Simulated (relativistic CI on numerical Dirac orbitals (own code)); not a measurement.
# Calculated levels, Md³⁰⁺

Computed by Dirac-Coulomb-Breit CI, KLI orbitals optimised for each configuration, model QED, unscaled Slater integrals (own radial code, finite nucleus).

Configurations in the expansion (outside the closed core [Kr] 4d10 4f14): 5s2.5p6.5d3, 5s2.5p6.5d2.5f, 5s2.5p5.5d4, 5s2.5p6.5d2.6s, 5s2.5p6.5d2.5g, 5s.5p6.5d4, 5s2.5p5.5d3.5f, 5s2.5p6.5d2.6p, 5s2.5p6.5d.5f.6s, 5s2.5p5.5d3.5g, 5s.5p6.5d3.5f, 5s2.5p6.5d.6s.6p, 5s2.5p6.5d2.6d, 5s2.5p6.5d.5f.5g, 5s2.5p5.5d3.6s, 5s.5p6.5d3.5g, 5s2.5p6.5d2.6f, 5s2.5p6.5d2.7s, 5s2.5p6.5d.5g.6p, 5s2.5p6.5d2.7p, 5s2.5p6.5d2.6g, 5s2.5p6.5d2.7d, 5s.5p6.5d2.5f.6s, 5s2.5p6.5d.5f2, 5s2.5p6.5f3, 5s2.5p6.5f2.6s, 5s2.5p6.5f2.5g, 5s2.5p5.5d.5f3, 5s2.5p6.5d.6s2, 5s2.5p6.5f.6s2, 5s2.5p6.5g.6s2, 5s2.5p5.5d.5f.6s2, 5s2.5p6.5d.6p2, 5s2.5p6.5f.6p2, 5s2.5p6.6s.6p2, 5s2.5p6.5g.6p2, 5s2.5p5.5d.5f.6p2. Double excitations out of closed p, d and f shells are left out; levels of such configurations are missing from the list, as are those of other unlisted configurations, and high levels can miss mixing partners. These lack a partner that the ground configuration has and come out too high: 5s2.5p6.5d2.6p, 5s2.5p5.5d3.5g, 5s.5p6.5d3.5f, 5s2.5p6.5d2.6d, 5s2.5p5.5d3.6s.

The lowest level is 5s2.5p6.5d3 4F_3/2, with 44 % of that term; Hund's rules for 5s2.5p6.5d3 give 4F with J = 3/2, in agreement.

```csv
No.,Configuration,Term,J,E (cm⁻¹),%,Next component (%),jj configuration (%)
1,5s2.5p6.5d3,4F,3/2,0,44,39 2D,5d3/2^3 (98)
2,5s2.5p6.5d3,4F,5/2,144773,81,16 2D,5d3/2^2 5d5/2 (98)
3,5s2.5p6.5d3,4P,3/2,157533,38,32 4F,5d3/2^2 5d5/2 (98)
4,5s2.5p6.5d3,2G,7/2,168458,49,31 4F,5d3/2^2 5d5/2 (97)
5,5s2.5p6.5d3,2H,9/2,168752,47,41 2G,5d3/2^2 5d5/2 (99)
6,5s2.5p6.5d3,4P,1/2,169975,57,42 2P,5d3/2^2 5d5/2 (99)
7,5s2.5p6.5d3,2D,5/2,221416,44,32 4P,5d3/2^2 5d5/2 (96)
8,5s2.5p6.5d3,4F,7/2,310790,67,30 2G,5d3/2 5d5/2^2 (98)
9,5s2.5p6.5d3,4F,9/2,321952,50,40 2H,5d3/2 5d5/2^2 (98)
10,5s2.5p6.5d3,4P,3/2,332146,40,37 2D,5d3/2 5d5/2^2 (99)
11,5s2.5p6.5d3,2P,1/2,338679,57,42 4P,5d3/2 5d5/2^2 (99)
12,5s2.5p6.5d3,4P,5/2,340259,42,34 2D,5d3/2 5d5/2^2 (96)
13,5s2.5p6.5d3,2H,11/2,343345,99,1 5s2.5p5.5d3.5f 2H,5d3/2 5d5/2^2 (99)
14,5s2.5p6.5d3,2D,5/2,360973,45,41 2F,5d3/2 5d5/2^2 (97)
15,5s2.5p6.5d3,2F,7/2,362331,77,20 2G,5d3/2 5d5/2^2 (98)
16,5s2.5p6.5d3,2D,3/2,409407,80,15 2P,5d3/2 5d5/2^2 (96)
17,5s2.5p6.5d3,2G,9/2,487845,49,38 4F,5d5/2^3 (98)
18,5s2.5p6.5d3,2D,3/2,517461,42,42 2P,5d5/2^3 (96)
19,5s2.5p6.5d3,2D,5/2,543229,60,21 2F,5d5/2^3 (97)
20,5p5.5d4(3P),4P°,3/2,1053785,21,19 4D°,5p3/2^3 5d3/2^4 (94)
21,5p5.5d4(5D),6D°,5/2,1178462,28,24 4D°,5p3/2^3 5d3/2^3 5d5/2 (94)
22,5p5.5d4(5D),4P°,1/2,1201577,28,23 6D°,5p3/2^3 5d3/2^3 5d5/2 (96)
23,5p5.5d4(3P),4D°,7/2,1201823,23,19 6D°,5p3/2^3 5d3/2^3 5d5/2 (91)
24,5p5.5d4(3F),4F°,9/2,1204685,29,21 4G°,5p3/2^3 5d3/2^3 5d5/2 (93)
25,5p5.5d4(3P),2D°,3/2,1206964,26,23 4F°,5p3/2^3 5d3/2^3 5d5/2 (95)
26,5p5.5d4(3F),4G°,11/2,1221326,33,26 2H°,5p3/2^3 5d3/2^3 5d5/2 (96)
27,5p5.5d4(1G),2G°,7/2,1223206,23,20 2F°,5p3/2^3 5d3/2^3 5d5/2 (94)
28,5p5.5d4(3G),4F°,5/2,1236280,25,21 2F°,5p3/2^3 5d3/2^3 5d5/2 (95)
29,5p5.5d4(3F),4D°,3/2,1242076,23,18 4P°,5p3/2^3 5d3/2^3 5d5/2 (89)
30,5p5.5d4(3F),4D°,5/2,1253085,25,18 4F°,5p3/2^3 5d3/2^3 5d5/2 (92)
31,5p5.5d4(3F),2G°,9/2,1263967,30,21 4F°,5p3/2^3 5d3/2^3 5d5/2 (94)
32,5p5.5d4(3F),4F°,7/2,1269624,25,21 2F°,5p3/2^3 5d3/2^3 5d5/2 (93)
33,5p5.5d4(3H),4G°,5/2,1287054,34,28 2F°,5p3/2^3 5d3/2^3 5d5/2 (73)
34,5p5.5d4(5D),4D°,1/2,1314827,32,25 2P°,5p3/2^3 5d3/2^3 5d5/2 (81)
35,5p5.5d4(1F),2D°,3/2,1316655,31,25 4F°,5p3/2^3 5d3/2^3 5d5/2 (69)
36,5p5.5d4(5D),6D°,7/2,1335026,30,16 2F°,5p3/2^3 5d3/2^2 5d5/2^2 (88)
37,5p5.5d4(5D),6D°,9/2,1337079,31,15 4H°,5p3/2^3 5d3/2^2 5d5/2^2 (91)
38,5p5.5d4(5D),6D°,3/2,1347916,22,17 2P°,5p3/2^3 5d3/2^2 5d5/2^2 (94)
39,5p5.5d4(3F),4D°,1/2,1350364,31,31 4P°,5p3/2^3 5d3/2^2 5d5/2^2 (98)
40,5p5.5d4(3F),4G°,11/2,1354653,30,24 4H°,5p3/2^3 5d3/2^2 5d5/2^2 (96)
41,5p5.5d4(3G),4F°,5/2,1361805,25,20 6P°,5p3/2^3 5d3/2^2 5d5/2^2 (94)
42,5p5.5d4(3D),4D°,7/2,1364240,30,19 4F°,5p3/2^3 5d3/2^2 5d5/2^2 (94)
43,5p5.5d4(3G),4H°,13/2,1369798,46,44 4I°,5p3/2^3 5d3/2^2 5d5/2^2 (98)
44,5p5.5d4(3F),4D°,5/2,1371346,38,15 4P°,5p3/2^3 5d3/2^2 5d5/2^2 (87)
45,5p5.5d4(3G),4F°,7/2,1375048,27,25 4G°,5p3/2^3 5d3/2^2 5d5/2^2 (93)
46,5p5.5d4(3D),4P°,3/2,1375580,29,21 4D°,5p3/2^3 5d3/2^2 5d5/2^2 (92)
47,5p5.5d4(3H),4H°,9/2,1376046,26,20 2G°,5p3/2^3 5d3/2^2 5d5/2^2 (93)
48,5s2.5p5.5d4,4G°,11/2,1376094,29,23 2I°,5p3/2^3 5d3/2^2 5d5/2^2 (95)
49,5s2.5p5.5d4,2D°,5/2,1380354,20,19 4F°,5p3/2^3 5d3/2^2 5d5/2^2 (94)
50,5p5.5d4(3H),4I°,15/2,1382050,50,50 2K°,5p3/2^3 5d3/2^2 5d5/2^2 (99)
51,5p5.5d4(1I),2H°,9/2,1384372,34,27 4G°,5p3/2^3 5d3/2^2 5d5/2^2 (94)
52,5p5.5d4(3P),4D°,7/2,1390027,27,18 2G°,5p3/2^3 5d3/2^2 5d5/2^2 (91)
53,5p5.5d4(1G),2H°,11/2,1395091,50,20 4H°,5p3/2^3 5d3/2^2 5d5/2^2 (89)
54,5p5.5d4(1G),2G°,9/2,1395980,32,30 4G°,5p3/2^3 5d3/2^2 5d5/2^2 (90)
55,5p5.5d4(1G),2F°,5/2,1398511,41,21 4G°,5p3/2^3 5d3/2^2 5d5/2^2 (94)
56,5p5.5d4(1I),2I°,13/2,1406655,54,31 4H°,5p3/2^3 5d3/2^2 5d5/2^2 (98)
57,5p5.5d4(3F),4F°,3/2,1411089,36,30 2D°,5p3/2^3 5d3/2^2 5d5/2^2 (93)
58,5p5.5d4(3H),4G°,7/2,1411633,23,22 4D°,5p3/2^3 5d3/2^2 5d5/2^2 (85)
59,5p5.5d4(3F),4G°,11/2,1424168,49,19 2H°,5p3/2^3 5d3/2^2 5d5/2^2 (96)
60,5d2(3F).5f,2G°,7/2,1427851,31,26 4H°,5d3/2^2 5f5/2 (66)
61,5d2(3F).5f,4I°,9/2,1431034,35,26 2H°,5d3/2^2 5f5/2 (66)
62,5p5.5d4(3D),2D°,3/2,1432650,26,21 4F°,5p3/2^3 5d3/2^2 5d5/2^2 (88)
63,5p5.5d4(3F),4D°,1/2,1436815,59,16 2P°,5p3/2^3 5d3/2^2 5d5/2^2 (90)
64,5p5.5d4(1G),2F°,5/2,1438062,31,15 4D°,5p3/2^3 5d3/2^2 5d5/2^2 (85)
65,5p5.5d4(3H),2H°,9/2,1439162,23,19 4F°,5p3/2^3 5d3/2^2 5d5/2^2 (81)
66,5p5.5d4(3P),2D°,5/2,1445823,23,22 4P°,5p3/2^3 5d3/2^2 5d5/2^2 (91)
67,5p5.5d4(1D),2D°,3/2,1446600,25,19 2P°,5p3/2^3 5d3/2^2 5d5/2^2 (85)
68,5p5.5d4(3P),4D°,7/2,1451921,28,15 4G°,5p3/2^3 5d3/2^2 5d5/2^2 (83)
69,5p5.5d4(5D),4F°,3/2,1459949,29,21 4D°,5p3/2^3 5d3/2^2 5d5/2^2 (77)
70,5p5.5d4(1G),2H°,11/2,1460541,46,19 2I°,5p3/2^3 5d3/2^2 5d5/2^2 (90)
```

Energies count from the lowest computed level; ° marks odd parity. Percentages are summed over parent terms; the parents shown are those of the largest component, closed shells are left out there. Filled j subshells are mostly left out of the jj labels.

The mean weight of the leading LS term, summed over parents, in these 70 levels is 38 %, and that of the leading jj configuration (from the same eigenvectors) 92 %, so jj coupling describes them better and the LS labels are nominal.

At this charge energies of transitions that change n are usually good to better than 1 %, and those within a shell (Δn = 0) to a few per cent. Terms inside the open d or f shell come out 10 to 20 % too wide with unscaled integrals.

LS names give the leading component of a level, which can be under half, so a name can repeat, a term be missing and a line seem to break the LS rules.

Cost: the calculation behind this needed 10 s of wall time on one thread of Intel Xeon 6975P-C (Granite Rapids). The host was shared, so the time is rough.
